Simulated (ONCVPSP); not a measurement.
**thorium ONCV: all-electron and pseudo phase curves**

Th, optimised norm-conserving Vanderbilt (ONCV), made with ONCVPSP 4.0.1 (PBE, fully relativistic). Core [Xe] 4f14 5d10, reference 6s2 6p6 6d2 7s2. Waves: 6s+7s: rc 2.35 bohr, ncon 3, nbas 8, qcut 6 1/bohr, 3 projectors, debl 2.4 Ha; 6p: rc 2.35 bohr, ncon 3, nbas 6, qcut 4.8 1/bohr, 2 projectors, debl 3.5 Ha; 6d: rc 4.00 bohr, ncon 5, nbas 9, qcut 3.7 1/bohr, 1 projector; f scattering state at 0.4 Ha: rc 3.30 bohr, ncon 4, nbas 7, qcut 3.7 1/bohr, 1 projector. Local part: polynomial inside 2.20 bohr (lpopt 1, dvloc0 1 Ha). Core correction: Teter function, fcfact 3.75, rcfact 1.4.

Open shells are filled in proportion to 2j + 1.

In the f channel the program set the typed energies aside and used -0.125 Ha (j = l + 1/2; the other j can differ).

The phase is arctan(r·R′/R) of the radial function R(r), unwrapped; energies in Ha, scanned from -3 to 5 Ha. A pole is an energy at which the radial function vanishes at the test radius. The pseudo phase is shifted by a multiple of π to meet the all-electron one at the reference energy, and phase errors are pseudo minus all-electron; the curves can meet again beyond the range given. Levels narrower than the energy grid can be missing from the lists of poles.

| channel | radius (bohr) | reference energy (Ha) | poles, all-electron | poles, pseudo | unbroken range about the reference energy with phases within 0.05 rad | phase error 1 Ha above the reference energy (rad) |
| --- | --- | --- | --- | --- | --- | --- |
| s | 2.38 | -0.16 | -1.40, 3.62 | -1.40, 3.62 | the whole range | +0.000 |
| p3/2 | 2.38 | -0.78 | -0.08 | -0.08 | the whole range | -0.001 |
| p1/2 | 2.38 | -1.07 | -0.62, 4.44 | -0.63, 4.26 | below 1.1 | -0.005 |
| d5/2 | 4.06 | -0.11 | 0.05, 1.52, 3.85 | 0.05, 1.40, 3.18 | below 0.4 | -0.035 |
| d3/2 | 4.06 | -0.12 | 0.01, 1.46, 3.77 | 0.01, 1.38, 3.21 | below 0.4 | -0.021 |
| f7/2 | 3.35 | -0.12 | -0.08, 1.55, 4.22 | -0.08, 2.76 | -0.2 to 0.1 | +0.621 |
| f5/2 | 3.35 | -0.12 | -0.11, 1.53, 4.18 | -0.10, 2.75 | -0.2 to 0.0 | +0.591 |

Phases in the f5/2 channel:

| E (Ha) | all-electron | pseudo |
| --- | --- | --- |
| -2.98 | 1.435 | 1.435 |
| -2.76 | 1.430 | 1.429 |
| -2.54 | 1.423 | 1.423 |
| -2.32 | 1.416 | 1.415 |
| -2.10 | 1.407 | 1.407 |
| -1.88 | 1.397 | 1.397 |
| -1.66 | 1.385 | 1.385 |
| -1.44 | 1.370 | 1.370 |
| -1.22 | 1.351 | 1.351 |
| -1.00 | 1.325 | 1.327 |
| -0.78 | 1.287 | 1.291 |
| -0.56 | 1.223 | 1.232 |
| -0.34 | 1.044 | 1.069 |
| -0.12 | -1.509 | -1.505 |
| 0.10 | -1.967 | -1.901 |
| 0.32 | -2.380 | -2.119 |
| 0.54 | -3.471 | -2.535 |
| 0.76 | -4.241 | -3.391 |
| 0.98 | -4.491 | -4.059 |
| 1.20 | -4.608 | -4.337 |
| 1.42 | -4.682 | -4.470 |
| 1.64 | -4.742 | -4.548 |
| 1.86 | -4.804 | -4.599 |
| 2.08 | -4.887 | -4.636 |
| 2.30 | -5.052 | -4.665 |
| 2.52 | -5.675 | -4.690 |
| 2.74 | -7.191 | -4.711 |
| 2.96 | -7.567 | -4.732 |
| 3.18 | -7.687 | -4.753 |
| 3.40 | -7.748 | -4.775 |
| 3.62 | -7.787 | -4.803 |
| 3.84 | -7.817 | -4.839 |
| 4.06 | -7.841 | -4.896 |
| 4.28 | -7.864 | -5.009 |
| 4.50 | -7.887 | -5.361 |
| 4.72 | -7.913 | -6.859 |
| 4.94 | -7.945 | -7.508 |

The ONCVPSP run behind this needed 6.5 s of wall time on one thread (processor not recorded).
